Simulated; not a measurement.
Values are calculated unless marked as measured or tabulated.
Md XX, configuration [Hg] 6f2 (not the ground configuration).

Level of theory: Dirac Kohn-Sham, LDA (Slater exchange, VWN5 correlation), spin-unpolarised, spherical densities, point nucleus; open shells fill j = l - 1/2 first (a radial shooting solver on a logarithmic mesh with Libxc functionals).

Energy parts (eV):
total: -971790.19
kinetic: 1271329.89
electron-nucleus: -2548100.62
Hartree: 319557.77
exchange-correlation: -14577.22

Orbitals (lengths in bohr, moments of r in powers of bohr; r(90%) holds 90 % of the orbital's charge):
| orbital | occ. | eigenvalue (eV) | <r> | r(90%) | <r^2> |
|---|---|---|---|---|---|
| 1s1/2 | 2 | -146589.2 | 0.01178 | 0.0221 | 0.0001979 |
| 2s1/2 | 2 | -28765.54 | 0.04856 | 0.0775 | 0.002871 |
| 2p1/2 | 2 | -27820.09 | 0.03877 | 0.0666 | 0.001934 |
| 2p3/2 | 4 | -21657.13 | 0.05032 | 0.0819 | 0.003090 |
| 3s1/2 | 2 | -7805.636 | 0.1272 | 0.188 | 0.01869 |
| 3p1/2 | 2 | -7378.890 | 0.1188 | 0.181 | 0.01663 |
| 3p3/2 | 4 | -5923.689 | 0.1395 | 0.209 | 0.02264 |
| 3d3/2 | 4 | -5279.058 | 0.1196 | 0.186 | 0.01678 |
| 3d5/2 | 6 | -5002.213 | 0.1255 | 0.194 | 0.01835 |
| 4s1/2 | 2 | -2416.084 | 0.2738 | 0.392 | 0.08484 |
| 4p1/2 | 2 | -2219.550 | 0.2707 | 0.393 | 0.08363 |
| 4p3/2 | 4 | -1820.348 | 0.3098 | 0.447 | 0.1090 |
| 4d3/2 | 4 | -1517.859 | 0.3027 | 0.447 | 0.1055 |
| 4d5/2 | 6 | -1447.353 | 0.3138 | 0.462 | 0.1131 |
| 4f5/2 | 6 | -1049.519 | 0.2950 | 0.452 | 0.1009 |
| 4f7/2 | 8 | -1029.666 | 0.3002 | 0.459 | 0.1043 |
| 5s1/2 | 2 | -885.2417 | 0.5455 | 0.766 | 0.3325 |
| 5p1/2 | 2 | -802.3078 | 0.5587 | 0.790 | 0.3500 |
| 5p3/2 | 4 | -690.2795 | 0.6294 | 0.887 | 0.4433 |
| 5d3/2 | 4 | -567.4468 | 0.6658 | 0.951 | 0.4995 |
| 5d5/2 | 6 | -549.2917 | 0.6858 | 0.978 | 0.5295 |
| 6s1/2 | 2 | -422.1726 | 1.002 | 1.38 | 1.114 |
| 6f5/2 | 2 | -232.4493 | 1.450 | 2.04 | 2.363 |
| 6f7/2 | 0 | -230.8774 | 1.461 | 2.05 | 2.399 |

The highest occupied level is 6f5/2 at -232.45 eV. The density falls to 0.001 e/bohr^3 at r = 2.61 bohr.

Timing: the calculation behind this took 0.17 s on one thread (processor not recorded).
